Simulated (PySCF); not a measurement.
# Ac⁵⁰⁺ (actinium, charge +50) across methods

[Kr] 4d3, high-spin 4F determinant. All numbers are calculated (PySCF 2.14, scalar relativity by spin-free X2C-1e, in an even-tempered Gaussian basis (18 s from 6.4 bohr⁻², ratio 2.5; 14 p from 8.3 bohr⁻², ratio 2.5; 8 d from 8.3 bohr⁻², ratio 2.5; 4 f from 35 bohr⁻², ratio 2.7; 3 g from 53 bohr⁻², ratio 2.7)).

| method | E (hartree) | mean ε 4p α (eV) | mean ε 4p β (eV) | mean ε 4d α (eV) | Σ⟨r²⟩ (bohr²) | ⟨S²⟩ |
| --- | --- | --- | --- | --- | --- | --- |
| LDA | -23893.90 | -3092.8 | -3082.8 | -2776.1 | 1.786 | 3.750 |
| PBE | -23909.56 | -3093.9 | -3083.0 | -2777.1 | 1.785 | 3.750 |
| PBE0 | -23909.01 | -3106.8 | -3092.1 | -2786.4 | 1.785 | 3.750 |
| r2SCAN | -23909.17 | -3099.6 | -3085.7 | -2779.5 | 1.786 | 3.750 |

(1) Estimate the same row for UHF.

Spin-orbit coupling is strong in this species (close to jj coupling), so the high-spin LS determinant is a model state, not a physical level.

Answers

(1) E (hartree) = -23905.12247; mean ε 4p α (eV) = -3143.9; mean ε 4p β (eV) = -3117.0; mean ε 4d α (eV) = -2812.5; Σ⟨r²⟩ (bohr²) = 1.787; ⟨S²⟩ = 3.750.
